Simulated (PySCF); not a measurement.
The dipole of ZnCl2(SMe2)2 (`C[S](C)->[Zn]([Cl])([Cl])<-[S](C)C`) from its density and from atomic charges.

Coordinates (PBE0-D3(BJ)/def2-SVP, Å) and charges (e) from the PBE0/pcSseg-1 (pcSseg-2 on Zn) density (PySCF):

```tsv
atom	x	y	z	Mulliken	IAO	Hirshfeld	ESP-fitted
Zn1	0.479	-0.086	0.408	+0.5648	+1.3367	+0.3102	+0.4627
Cl2	0.187	0.102	2.584	-0.4800	-0.7565	-0.3362	-0.4342
Cl3	2.334	-0.442	-0.737	-0.4833	-0.7587	-0.3312	-0.4393
S4	-0.306	2.072	-0.471	-0.0786	+0.0888	+0.1067	+0.0106
C5	1.142	2.892	0.242	-0.3829	-0.5070	-0.1094	-0.5658
C6	-1.577	2.493	0.740	-0.3726	-0.5079	-0.1139	-0.4080
H7	1.237	2.610	1.301	+0.1748	+0.1693	+0.0462	+0.2095
H8	1.059	3.981	0.124	+0.1640	+0.1581	+0.0535	+0.2274
H9	2.010	2.509	-0.313	+0.1875	+0.1851	+0.0505	+0.2191
H10	-1.311	2.061	1.717	+0.1862	+0.1746	+0.0326	+0.1555
H11	-1.692	3.585	0.795	+0.1574	+0.1572	+0.0533	+0.1799
H12	-2.516	2.049	0.382	+0.1627	+0.1693	+0.0563	+0.1750
S13	-0.958	-1.947	-0.313	-0.0765	+0.0908	+0.1082	+0.0135
C14	0.117	-3.126	0.541	-0.3838	-0.5069	-0.1085	-0.5432
C15	-0.410	-2.157	-2.022	-0.3727	-0.5075	-0.1138	-0.4242
H16	1.162	-2.946	0.248	+0.1769	+0.1705	+0.0451	+0.2054
H17	-0.190	-4.156	0.311	+0.1644	+0.1586	+0.0539	+0.2214
H18	0.000	-2.925	1.615	+0.1844	+0.1835	+0.0542	+0.2104
H19	0.656	-1.894	-2.099	+0.1862	+0.1750	+0.0327	+0.1623
H20	-0.600	-3.189	-2.348	+0.1580	+0.1573	+0.0534	+0.1852
H21	-1.007	-1.468	-2.635	+0.1634	+0.1696	+0.0562	+0.1769
```

**Question.** What dipole does each set of charges give (1 e·Å = 4.803 D), and what does the density give?

**Answer.** The full density gives (-3.66, 0.45, -2.64) D, 4.53 D in size; dipole vectors point from the negative to the positive end.

```csv
scheme,μx,μy,μz,size (D),share of the full size (%),angle to the full dipole (°)
Mulliken,-3.40,0.43,-2.49,4.24,93,0
IAO,-5.62,0.59,-3.80,6.81,150,2
Hirshfeld,-3.94,0.40,-2.77,4.83,107,1
ESP-fitted,-3.78,0.45,-2.72,4.68,103,0
```

**Question.** Which set comes closest?

**Answer.** Length of the difference vector: ESP-fitted 0.15 D, Mulliken 0.30 D, Hirshfeld 0.31 D, IAO 2.28 D. Closest: ESP-fitted. ESP charges are fitted to the potential around the molecule, whose slowest-falling term is the dipole's. The schemes that divide the density aren't constrained to reproduce the dipole.

**Question.** What is left for the Hirshfeld atoms' own dipoles?

**Answer.** The shares of the density sum to the whole, so what Σ q r misses lies in dipoles about the nuclei. The atomic dipoles sum to (-3.66, 0.45, -2.64) − (-3.94, 0.40, -2.77) = (0.28, 0.05, 0.13) D, 0.31 D in size.

**Question.** With the origin at the mean of the coordinates, (-0.009, 0.001, 0.003) Å, which are the largest single terms, by size, of the Mulliken dipole along the direction of the full one?

**Answer.** Cl2 +3.80, Cl3 +3.49, C15 -2.30, C6 -1.94, Zn1 -1.73 D; all 21 atoms together +4.24 D. The single terms depend on the origin, their sum doesn't.

**Question.** Give the size of the full dipole in other units.

**Answer.** 4.53 D = 1.784 au = 0.944 e·Å = 15.13 × 10⁻³⁰ C·m.

Geometry: PBE0-D3(BJ)/def2-SVP; no solvent, vibrations or thermal averaging.

Run time: the PBE0/pcSseg-1 Zn:pcSseg-2 NMR shielding run behind this (21 atoms in its input) needed 49 s of wall time on 2 threads of Intel Xeon 6975P-C, with a peak memory of 2.6 GiB. The host was shared with other jobs, which can slow a run.
